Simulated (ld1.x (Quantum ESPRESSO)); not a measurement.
## Cutoff test, Cr (Z = 24), TM

Cr (Z = 24), norm-conserving Troullier–Martins (Kleinman–Bylander form), made with ld1.x (Quantum ESPRESSO) 7.5 (PBE, scalar-relativistic). Core [Ar], reference 3d4 4s0 4p0 (charge +2). Waves: 4s (bound, empty): rc 2.35 bohr; 4p (bound, empty): rc 1.95 bohr; 3d (bound): rc 1.95 bohr. Local part: all-electron potential smoothed inside 1.60 bohr (lloc = -1). Core correction: none.

The pseudo-atom Hamiltonian at the reference potential is diagonalised in spherical Bessel functions j_l(qr) that vanish at 20 bohr, with q² up to the cutoff. All-electron valence levels (Ry): 4s -1.3701, 4p -0.9887, 3d -1.6799.

Q: How do the lowest levels (Ry) of each channel move with the cutoff, and are there ghosts?

A:

```csv
cutoff (Ry),s #1,s #2,s #3,p #1,p #2,d #1,f #1,f #2,Σ f·Δε (mRy)
8,-1.3713,-0.8734,-0.5155,-0.9570,-0.3957,-0.7302,-0.2798,-0.1591,3798.7
15,-2.2874,-1.3678,-0.5236,-0.9609,-0.3971,-0.8320,-0.2800,-0.1593,3391.4
30,-2.8460,-1.3700,-0.5238,-0.9867,-0.4132,-1.2766,-0.2801,-0.1594,1613.1
45,-2.8616,-1.3701,-0.5239,-0.9883,-0.4148,-1.6224,-0.2801,-0.1594,229.8
70,-2.8626,-1.3701,-0.5239,-0.9886,-0.4149,-1.6795,-0.2801,-0.1594,1.6
100,-2.8626,-1.3701,-0.5239,-0.9887,-0.4150,-1.6797,-0.2801,-0.1594,0.7
400,-2.8626,-1.3701,-0.5239,-0.9887,-0.4150,-1.6799,-0.2801,-0.1594,0.0
```

Result: ghost state, extra bound levels that the all-electron valence spectrum of the same l lacks: s at -38.9 eV (a true bound ghost makes a file unfit for plane-wave use); 10 mRy is reached at 70 Ry and 1 mRy at 80 Ry.

The run behind this took 1.8 s (wall time) on one thread (processor not recorded).
